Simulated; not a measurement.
Reactions of C$_{2}$H$_{9}$N$_{3}$ (`NCNCN`).

Calculated with an electronic-structure code (gas phase, PBE0-D4/def2-TZVP geometries, no zero-point term in ΔE). CBS: MP2 limit from def2 TZ/QZ plus the TZ coupled-cluster correction, frozen cores. This one scheme is used for every species, atoms too. Functionals use def2-TZVPP. No spin–orbit coupling; open shells (•) take unrestricted orbitals. Spin–orbit coupling would lower the free atoms: a little for C. One conformer a species, not always the lowest.

```json
{"reaction": "`NCNCN` + `OCO` → `NCOCO` + `NCN`", "CCSD/CBS(def2) (kcal/mol)": "4.5", "MP2/CBS(def2) (kcal/mol)": "5.2", "PBE0-D4 (kcal/mol)": "4.4"}
{"reaction": "`NCNCN` + H₂ → `CNCN` + NH₃", "CCSD/CBS(def2) (kcal/mol)": "-20.0", "MP2/CBS(def2) (kcal/mol)": "-19.0", "PBE0-D4 (kcal/mol)": "-18.9"}
{"reaction": "`NCNCN` + H₂O → `NCNCO` + NH₃", "CCSD/CBS(def2) (kcal/mol)": "-0.5", "MP2/CBS(def2) (kcal/mol)": "-0.1", "PBE0-D4 (kcal/mol)": "-1.4"}
{"reaction": "`NCNCN` + `CCO` → `CCOCN` + `NCN`", "CCSD/CBS(def2) (kcal/mol)": "-1.5", "MP2/CBS(def2) (kcal/mol)": "-1.1", "PBE0-D4 (kcal/mol)": "-1.6"}
{"reaction": "`NCNCN` → 2 C• + 9 H• + 3 N•", "CCSD/CBS(def2) (kcal/mol)": "1191.5", "MP2/CBS(def2) (kcal/mol)": "1221.7", "PBE0-D4 (kcal/mol)": "1216.2"}
{"reaction": "`NCNCN` + `CCN` → `CCNCN` + `NCN`", "CCSD/CBS(def2) (kcal/mol)": "0.3", "MP2/CBS(def2) (kcal/mol)": "0.2", "PBE0-D4 (kcal/mol)": "0.5"}
{"reaction": "`NCNCN` + `NBO` → `NBOCN` + `NCN`", "CCSD/CBS(def2) (kcal/mol)": "4.7", "MP2/CBS(def2) (kcal/mol)": "5.8", "PBE0-D4 (kcal/mol)": "4.8"}
```

(1) Give the CCSD(T)/CBS values in the same order. (Best estimate.)

Largest T1 diagnostic: 0.012, for `NBO`.

Results:

(1) The calculation gave: 4.6, -19.2, -0.6, -1.4, 1210.0, 0.3, 4.9 kcal/mol.

Wall times of runs on species here (2 to 15 atoms): PBE0-D4/def2-TZVPP single point (15 runs), 0.05 to 4.5 s each; PBE0-D4/def2-TZVP relaxation (15 runs), 0.15 to 88 s each; CCSD(T)/def2-TZVPP single point (15 runs), 0.1 s to 14 min each; PBE0-D4/def2-TZVP vibrational analysis (10 runs), 0.15 s to 3.4 min each. They ran on 2 to 4 threads of various AMD EPYC and Arm Neoverse processors (where recorded). Some hosts were shared with other jobs. The program was a development build.
